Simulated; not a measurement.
Reactions of CH₇GaSi (`[SiH3][CH2][GaH2]`).

Computed with an electronic-structure code on PBE0-D4/def2-TZVP structures; ΔE is electronic, products minus reactants. CCSD(T)/CBS adds triple-zeta CCSD(T) − MP2 to the extrapolated MP2 energy (def2 sets, frozen cores). This one scheme is used for every species, atoms too. Functionals use def2-TZVPP. Open shells (•) are unrestricted, without spin–orbit coupling. Spin–orbit coupling would lower the free atoms: a little for C, Si; clearly for Ga. def2 core potentials past Kr. For Ga, In, Se, Sn outer-core shells are correlated without core-valence functions, so the limit isn't a true one: a few kJ/mol of doubt a bond, and 10 to 20 or more in all where bonds break to atoms. Scalar relativity is left out up to krypton. Each species was taken in one conformer, which may not be the lowest. Close contacts that the SMILES don't draw, and that count in the energies: Ga···O 2.21 Å in `OB[NH][GaH2]`; Ga···O 2.24 Å in `O[SiH2][CH2][GaH2]`; Ga···Cl 2.78 Å in `Cl[SiH2][CH2][GaH2]`.

| reaction | CCSD/CBS(def2) (kcal/mol) | PBE0-D4 (kcal/mol) |
| --- | --- | --- |
| `[SiH3][CH2][GaH2]` + `NBO` → `OB[NH][GaH2]` + `C[SiH3]` | -9.0 | -8.0 |
| `[SiH3][CH2][GaH2]` + H₂O → `[OH][GaH2]` + `C[SiH3]` | -15.6 | -15.7 |
| `[SiH3][CH2][GaH2]` + `C[SiH2]O` → `O[SiH2][CH2][GaH2]` + `C[SiH3]` | -6.0 | -6.6 |
| `[SiH3][CH2][GaH2]` + `[NH2][In]([Cl])[Cl]` → `Cl[SiH2][CH2][GaH2]` + `[NH2][InH][Cl]` | -1.0 | -2.6 |
| `[SiH3][CH2][GaH2]` + `[SnH4]` → `[GaH2][SnH3]` + `C[SiH3]` | -13.4 | -13.8 |
| `[SiH3][CH2][GaH2]` + `N=C1C[SiH2]1` → `[SiH3]/N=C1\C[SiH2]1` + `[CH3][GaH2]` | -5.5 | -5.3 |
| `[SiH3][CH2][GaH2]` → C• + Ga• + 7 H• + Si• | 710.5 | 707.0 |
| `[SiH3][CH2][GaH2]` → `[CH3][GaH][SiH3]` | -2.1 | -3.8 |
| `[SiH3][CH2][GaH2]` + `N=C([SiH3])S` → `N=C([SiH3])S[SiH3]` + `[CH3][GaH2]` | -8.8 | -10.0 |
| `[SiH3][CH2][GaH2]` + `C[SeH]` → `C[Se][GaH2]` + `C[SiH3]` | -27.3 | -28.3 |

(1) Give the CCSD(T)/CBS values in the same order. (Estimate.)

Largest T1 diagnostic: 0.015, for `[OH][GaH2]`.

Results:

(1) The program gave: -9.3, -15.4, -6.4, -1.5, -12.9, -5.5, 716.5, -2.1, -9.2, -27.4 kcal/mol.

Wall-clock times of runs on species here (3 to 12 atoms): PBE0-D4/def2-TZVPP single point (21 runs), 0.2 to 5.5 s each on 2 to 4 threads; PBE0-D4/def2-TZVP relaxation (21 runs), 0.8 to 76 s each on 2 to 4 threads, plus one NVIDIA H100 GPU for one of the runs; CCSD(T)/def2-TZVPP single point (21 runs), 0.3 s to 4.1 min each on 2 to 4 threads, plus one NVIDIA H100 GPU for one of the runs; PBE0-D4/def2-TZVP vibrational analysis (18 runs), 0.8 s to 3.2 min each on 2 to 4 threads, plus one NVIDIA H100 GPU for one of the runs. They ran on various AMD EPYC, Arm Neoverse and Intel Xeon processors (where recorded). Some hosts and some GPUs were shared with other jobs. The program was a development build.
